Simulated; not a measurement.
Dibenziodolium hydroxide (C12H9IO), 23 atoms. Hardware: 4 threads of Arm Neoverse V2 on a shared host.

In the def2 sets I takes a core potential; there is no spin–orbit coupling. Correlated methods freeze 17 core orbitals; core or outer-core shells of I are correlated, in sets that lack core-valence functions.

(1) How many basis functions does each of these runs have, and roughly what does it cost? PBE-D4/def2-SVP, charge 0 triplet at the geometry of the charge 0 singlet, energy, from earlier orbitals; BHLYP-D4/def2-TZVP, charge 0 singlet, energy, from earlier orbitals; PBE0-D4/def2-SVP, charge 0 triplet at the geometry of the charge 0 singlet, energy; MP2/def2-SVP, charge 0 singlet, energy, from earlier orbitals; PBE-D4/def2-SVP, charge 0 singlet, energy, from earlier orbitals; r2SCAN-D4/def2-TZVP, charge 0 singlet, energy and forces, from earlier orbitals; PBE-D4/def2-SVP, charge -1 doublet at the geometry of the charge 0 singlet, energy, from earlier orbitals; BHLYP-D4/def2-SVP, charge -1 doublet at the geometry of the charge 0 singlet, energy, from earlier orbitals; PBE0-D4/def2-TZVP, charge 0 singlet, energy and forces, from earlier orbitals; B97M-V/def2-TZVP, charge 0 singlet, energy, from earlier orbitals; PBE0-D4/def2-SVP, charge -1 doublet, relaxation, 8 steps; PBE0-D4/def2-SVP, charge 1 doublet at the geometry of the charge 0 singlet, energy.

## Answers

(1) Other jobs shared the machine, so times can vary by a factor of up to 3. A dash marks memory too small to be measured apart from the calling script's.

| run | functions | fitting or Cholesky vectors | wall time | peak host memory (GiB) |
| --- | --- | --- | --- | --- |
| PBE-D4/def2-SVP, charge 0 singlet, energy, from earlier orbitals | 253 | 2877 | 5 s | – |
| MP2/def2-SVP, charge 0 singlet, energy, from earlier orbitals | 253 | 2675 | 11 s | 1 |
| PBE-D4/def2-SVP, charge -1 doublet at the geometry of the charge 0 singlet, energy, from earlier orbitals | 253 | 2877 | 13 s | 0.6 |
| PBE-D4/def2-SVP, charge 0 triplet at the geometry of the charge 0 singlet, energy, from earlier orbitals | 253 | 2877 | 16 s | 0.6 |
| BHLYP-D4/def2-SVP, charge -1 doublet at the geometry of the charge 0 singlet, energy, from earlier orbitals | 253 | 2675 | 20 s | 1.4 |
| r2SCAN-D4/def2-TZVP, charge 0 singlet, energy and forces, from earlier orbitals | 507 | 3074 | 28 s | 1.6 |
| PBE0-D4/def2-SVP, charge 1 doublet at the geometry of the charge 0 singlet, energy | 253 | 2675 | 34 s | 1.7 |
| PBE0-D4/def2-SVP, charge 0 triplet at the geometry of the charge 0 singlet, energy | 253 | 2675 | 35 s | 1.6 |
| PBE0-D4/def2-TZVP, charge 0 singlet, energy and forces, from earlier orbitals | 507 | 3125 | 45 s | 3.2 |
| BHLYP-D4/def2-TZVP, charge 0 singlet, energy, from earlier orbitals | 507 | 3691 | 46 s | 3.4 |
| B97M-V/def2-TZVP, charge 0 singlet, energy, from earlier orbitals | 507 | 3074 | 49 s | 1.8 |
| PBE0-D4/def2-SVP, charge -1 doublet, relaxation, 8 steps | 253 | 3027 | 2.1 min | 1.4 |
